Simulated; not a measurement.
Neutral manganese, configuration [Ar] 3d5 4s2. Calculated with a radial shooting solver on a logarithmic mesh with Libxc functionals: non-relativistic Kohn-Sham, exchange-only PBE, spin-polarised, spherical densities, point nucleus; open shells are filled with parallel spins first.

Unscreened Slater integrals over Kohn-Sham orbitals (eV). They are taken over the spin-up orbitals.

integral,value
"F0(4s,4s)",8.0451
"F0(4s,3d)",10.251
"G2(4s,3d)",1.3149
"F0(4s,3p)",10.527
"G1(4s,3p)",0.57643
"F0(4s,3s)",10.567
"G0(4s,3s)",0.41061
"F0(3d,3d)",21.519
"F2(3d,3d)",9.7232
"F4(3d,3d)",6.0067
"F0(3d,3p)",23.945
"F2(3d,3p)",11.125
"G1(3d,3p)",13.801
"G3(3d,3p)",8.3058
"F0(3d,3s)",24.471
"G2(3d,3s)",10.404
"F0(3p,3p)",27.135
"F2(3p,3p)",13.562
"F0(3p,3s)",27.796
"G1(3p,3s)",18.417
"F0(3s,3s)",28.519

Derived for the open shells (J is the average intra-shell exchange parameter used in DFT+U). 3d: Racah B = F2/49 - 5 F4/441 = 0.1303 eV, C = 35 F4/441 = 0.4767 eV, C/B = 3.66, F4/F2 = 0.618, J = (F2 + F4)/14 = 1.124 eV.

Time and hardware: the run behind this needed 0.17 s of wall time on one thread (processor not recorded).
